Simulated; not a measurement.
# Nudged elastic band run: PH7C16

Input file:

```yaml
crystal:
  lattice:
    - [5.048742, 0.0, 0.0]
    - [2.524371, 4.372339, 0.0]
    - [0.0, 0.0, 16.676426]
  atoms:
    - { symbol: H, position: [0.1666667, 0.1666667, 0.0599649] }
    - { symbol: H, position: [0.6666667, 0.1666667, 0.0599649] }
    - { symbol: H, position: [0.1666667, 0.6666667, 0.0599649] }
    - { symbol: H, position: [0.6666667, 0.6666667, 0.0599649] }
    - { symbol: C, position: [0.1666667, 0.1666667, 0.1259263] }
    - { symbol: C, position: [0.6666667, 0.1666667, 0.1259263] }
    - { symbol: C, position: [0.1666667, 0.6666667, 0.1259263] }
    - { symbol: C, position: [0.6666667, 0.6666667, 0.1259263] }
    - { symbol: C, position: [-0.1666667, 0.3333333, 0.1568253] }
    - { symbol: C, position: [0.3333333, 0.3333333, 0.1568253] }
    - { symbol: C, position: [-0.1666667, 0.8333333, 0.1568253] }
    - { symbol: C, position: [0.3333333, 0.8333333, 0.1568253] }
    - { symbol: C, position: [-0.16552475, 0.3343002, 0.25507523] }
    - { symbol: C, position: [0.33651486, 0.33594874, 0.25103672] }
    - { symbol: C, position: [-0.16336023, 0.83540084, 0.25065118] }
    - { symbol: C, position: [0.33469753, 0.83536607, 0.25392801] }
    - { symbol: C, position: [0.00238553, 0.00186706, 0.27290765] }
    - { symbol: C, position: [0.50462814, 0.00273507, 0.28271118] }
    - { symbol: C, position: [0.00420093, 0.50324065, 0.28045482] }
    - { symbol: C, position: [0.50175544, 0.50339461, 0.27266963] }
    - { symbol: P, position: [0.53783892, 0.98809987, 0.39621975] }
    - { symbol: H, position: [0.48804727, 1.29615522, 0.40169959] }
    - { symbol: H, position: [0.2233007, 1.08027549, 0.41139476] }
    - { symbol: H, position: [1.00520096, 0.50834526, 0.34622071] }
basis:
  ecutwfc: 420.0
kpoints:
  mp_grid: { grid: [3, 3, 1] }
hamiltonian:
  xc: pbe
  pseudopotentials: { kind: paw, paw: { folder: soft_1 } }
scf:
  occupations: { method: fermi_dirac, width: 0.05 }
  lower_state_search: "off"
neb:
  images: 7
  f_tol: 0.05
  initial_path: idpp
  max_iterations: 18
  optimiser: fire
  constraints: [{ sites: [0, 1, 2, 3, 4, 5, 6, 7, 8, 9, 10, 11] }]
  final_atoms:
    - { symbol: H, position: [0.16666668, 0.16666667, 0.05996489] }
    - { symbol: H, position: [0.66666673, 0.16666667, 0.05996489] }
    - { symbol: H, position: [0.16666669, 0.6666667, 0.05996489] }
    - { symbol: H, position: [0.66666673, 0.6666667, 0.05996489] }
    - { symbol: C, position: [0.16666668, 0.16666667, 0.12592626] }
    - { symbol: C, position: [0.66666673, 0.16666667, 0.12592626] }
    - { symbol: C, position: [0.16666669, 0.6666667, 0.12592626] }
    - { symbol: C, position: [0.66666673, 0.6666667, 0.12592626] }
    - { symbol: C, position: [-0.16666667, 0.33333335, 0.15682528] }
    - { symbol: C, position: [0.33333337, 0.33333335, 0.15682528] }
    - { symbol: C, position: [-0.16666666, 0.83333337, 0.15682528] }
    - { symbol: C, position: [0.33333338, 0.83333337, 0.15682528] }
    - { symbol: C, position: [-0.16589143, 0.33647779, 0.24946459] }
    - { symbol: C, position: [0.34230725, 0.32881774, 0.25638153] }
    - { symbol: C, position: [-0.16589942, 0.82943402, 0.24944917] }
    - { symbol: C, position: [0.3270655, 0.83647174, 0.24722633] }
    - { symbol: C, position: [-0.00832602, 0.00417143, 0.27717403] }
    - { symbol: C, position: [0.50301929, -0.01661275, 0.28206581] }
    - { symbol: C, position: [0.00904198, 0.49547972, 0.27886752] }
    - { symbol: C, position: [0.50303103, 0.5136614, 0.28210102] }
    - { symbol: P, position: [0.54615977, 0.72659054, 0.38246534] }
    - { symbol: H, position: [0.9822043, 1.00871694, 0.34265247] }
    - { symbol: H, position: [0.23994744, 0.87970915, 0.41133874] }
    - { symbol: H, position: [1.00797977, 0.49614258, 0.3449696] }
  order_check: false
```

Command:

```bash
$ dft run input.yaml --threads 1 --pin off --max-ram 3072MiB --backend cpu --events-out ev --progress --plain --runs-dir out
```

Output, in part (warnings, iteration lines):

```
NEB end point (image 8): max|allowed force component| = 1.177e-2 eV/Å (the criterion of neb.relax_end_points is 1.000e-2)
NEB iter   1: max|band force component| = 3.722e0 eV/Å  barrier→ = 1.6154 eV  barrier← = 3.2978 eV  Δτ_max = 0.0574 Å  (104 SCF iters)
NEB iter   2: max|band force component| = 2.149e0 eV/Å  barrier→ = 1.5170 eV  barrier← = 3.1994 eV  Δτ_max = 0.0887 Å  (55 SCF iters)
NEB iter   3: max|band force component| = 1.643e0 eV/Å  barrier→ = 1.4211 eV  barrier← = 3.1035 eV  Δτ_max = 0.0267 Å  (61 SCF iters)
NEB iter   4: max|band force component| = 1.533e0 eV/Å  barrier→ = 1.3724 eV  barrier← = 3.0547 eV  Δτ_max = 0.0519 Å  (49 SCF iters)
NEB iter   5: max|band force component| = 1.231e0 eV/Å  barrier→ = 1.2993 eV  barrier← = 2.9816 eV  Δτ_max = 0.0712 Å  (53 SCF iters)
NEB iter   6: max|band force component| = 9.121e-1 eV/Å  barrier→ = 1.2013 eV  barrier← = 2.8837 eV  Δτ_max = 0.0161 Å  (55 SCF iters)
NEB iter   7: max|band force component| = 8.901e-1 eV/Å  barrier→ = 1.1697 eV  barrier← = 2.8520 eV  Δτ_max = 0.0319 Å  (46 SCF iters)
NEB iter   8: max|band force component| = 8.337e-1 eV/Å  barrier→ = 1.1208 eV  barrier← = 2.8032 eV  Δτ_max = 0.0461 Å  (49 SCF iters)
NEB iter   9: max|band force component| = 7.194e-1 eV/Å  barrier→ = 1.0575 eV  barrier← = 2.7399 eV  Δτ_max = 0.0570 Å  (49 SCF iters)
NEB iter  10: max|band force component| = 6.140e-1 eV/Å  barrier→ = 0.9875 eV  barrier← = 2.6698 eV  Δτ_max = 0.0630 Å  (51 SCF iters)
NEB iter  11: max|band force component| = 5.461e-1 eV/Å  barrier→ = 0.9302 eV  barrier← = 2.6126 eV  Δτ_max = 0.0672 Å  (52 SCF iters)
NEB iter  12: max|band force component| = 6.737e-1 eV/Å  barrier→ = 0.8943 eV  barrier← = 2.5766 eV  Δτ_max = 0.0749 Å  (53 SCF iters)
NEB iter  13: max|band force component| = 6.834e-1 eV/Å  barrier→ = 0.8615 eV  barrier← = 2.5439 eV  Δτ_max = 0.0923 Å  (54 SCF iters)
NEB iter  14: max|band force component| = 7.029e-1 eV/Å  barrier→ = 0.8039 eV  barrier← = 2.4863 eV  Δτ_max = 0.0171 Å  (51 SCF iters)
NEB iter  15: max|band force component| = 5.419e-1 eV/Å  barrier→ = 0.7811 eV  barrier← = 2.4635 eV  Δτ_max = 0.0135 Å  (45 SCF iters)
NEB iter  16: max|band force component| = 4.345e-1 eV/Å  barrier→ = 0.7675 eV  barrier← = 2.4499 eV  CI = image 4  Δτ_max = 0.0113 Å  (41 SCF iters)
NEB iter  17: max|band force component| = 4.070e-1 eV/Å  barrier→ = 0.7578 eV  barrier← = 2.4401 eV  CI = image 4  Δτ_max = 0.0223 Å  (39 SCF iters)
NEB iter  18: max|band force component| = 3.926e-1 eV/Å  barrier→ = 0.7424 eV  barrier← = 2.4247 eV  CI = image 4  Δτ_max = 0.0325 Å  (43 SCF iters)
Error: NEB band did not converge after 18 iterations: max|band force component| = 3.93e-1 eV/Å (threshold 5.0e-2); raise `neb.max_iterations` in a new run, which can start from the last band evaluated (`neb.initial_path`, with `crystal.atoms` and `neb.final_atoms` set to its first and last images), …
```

It did not converge within its limit. The band didn't meet its force threshold, so its energies are provisional: the largest band force was still 0.39 eV/Å, and over the last iterations the top moved between 0.74 and 0.77 eV. Limits of this set-up: coarse k mesh, thin slab, slab without dipole correction, no dispersion correction for a molecule that may bind weakly, a typed lattice constant that wasn't relaxed here.

Final band (atoms are numbered from 1 in the order of the input):

```tsv
image	path coordinate (Å)	energy (eV)	P21–H22 (Å)	C17–H22 (Å)	C20–P21 (Å)
0	0.00	0.00	1.45	3.12	3.25
1	0.45	0.06	1.44	2.96	3.12
2	0.90	0.21	1.43	2.74	2.98
3	1.37	0.47	1.46	2.40	2.85
4	1.83	0.74	1.62	1.93	2.75
5	2.30	-0.03	2.02	1.41	2.73
6	2.77	-1.21	2.53	1.13	2.60
7	3.28	-1.58	2.61	1.09	2.25
8	3.81	-1.68	2.55	1.09	2.06
```

The run took 31 min on 1 thread of Intel(R) Xeon(R) Processor @ 2.50GHz (Skylake/Cascade Lake), on a shared host, peak memory 0.83 GiB.
